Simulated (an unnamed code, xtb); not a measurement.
Relative energy of two structures of C3H3LiMg

Structure X: a singlet given by its coordinates. Structure Y: a singlet given by its coordinates. Both are isolated molecules in the gas phase, relaxed with B3LYP/6-31G*.

X (Å):

```yaml
atoms:
  - { symbol: C, position_ang: [1.6337, -0.1273, 1.6946] }
  - { symbol: C, position_ang: [0.8380, 0.8280, 1.9993] }
  - { symbol: C, position_ang: [-0.1587, 1.7399, 2.0980] }
  - { symbol: Li, position_ang: [0.9693, -1.2136, 0.0790] }
  - { symbol: Mg, position_ang: [-1.1976, 0.5910, 0.1151] }
  - { symbol: H, position_ang: [2.5571, -0.3428, 2.2280] }
  - { symbol: H, position_ang: [-0.9180, 1.6307, 2.8729] }
  - { symbol: H, position_ang: [0.0001, 2.7571, 1.7389] }
```

Close contacts (Å): C1–C2 1.28, C1–Li4 2.06, C2–C3 1.35, C2–Mg5 2.78, C3–Mg5 2.52, Li4–Mg5 2.82, C1–H6 1.09, C3–H7 1.09, C3–H8 1.09.

Y (Å):

| atom | x (Å) | y (Å) | z (Å) |
| --- | --- | --- | --- |
| C | -0.1397 | 0.3791 | 0.3959 |
| C | 0.6349 | 0.7067 | 1.3027 |
| C | 1.5295 | 1.0935 | 2.3929 |
| Li | -1.3590 | -0.1387 | -1.0424 |
| Mg | -2.2793 | 0.1869 | 1.5382 |
| H | 2.3319 | 0.3583 | 2.5332 |
| H | 2.0001 | 2.0657 | 2.1996 |
| H | 0.9874 | 1.1744 | 3.3461 |

Close contacts (Å): C1–C2 1.24, C1–Li4 1.96, C1–Mg5 2.43, C2–C3 1.46, Li4–Mg5 2.76, C3–H6 1.10, C3–H7 1.10, C3–H8 1.10.

**Question.** Estimate which is lower in electronic energy at CCSD(T)/def2-TZVP, and by roughly how much.

**Answer.** The CCSD(T)/def2-TZVP calculation puts structure Y lower, by 9.0 kcal/mol.

The same difference at several levels:

```
            level      geometry  E(Y) − E(X) (kcal/mol)  departure from the last row (kcal/mol)  job, with rough time for the two
     B3LYP/6-31G*  B3LYP/6-31G*                      −6.2                                    +2.8                optimisation, 36 s
     HF/def2-TZVP  B3LYP/6-31G*                     −12.6                                    −3.6           part of the CCSD(T) run
    MP2/def2-TZVP  B3LYP/6-31G*                     −10.1                                    −1.1           part of the CCSD(T) run
CCSD(T)/def2-TZVP  B3LYP/6-31G*                      −9.0                                                        single point, 84 s
```

The levels shown agree on the order. The largest departure from CCSD(T)/def2-TZVP is that of HF/def2-TZVP, 3.6 kcal/mol. Levels run at GFN2-xTB geometries aren't shown.

With harmonic frequencies from B3LYP/6-31G* (ideal gas, rigid rotor, one conformer each, 298.15 K, 1 atm): the zero-point term adds +1.2 kcal/mol; ΔH is −7.6 and ΔG −8.8 kcal/mol.

The correlated steps freeze 4 core orbitals; the last core shell of Li and Mg is correlated, in a basis made for valence electrons. Programs: unnamed code; the last row on 2 threads of Arm Neoverse V1 on a shared host.
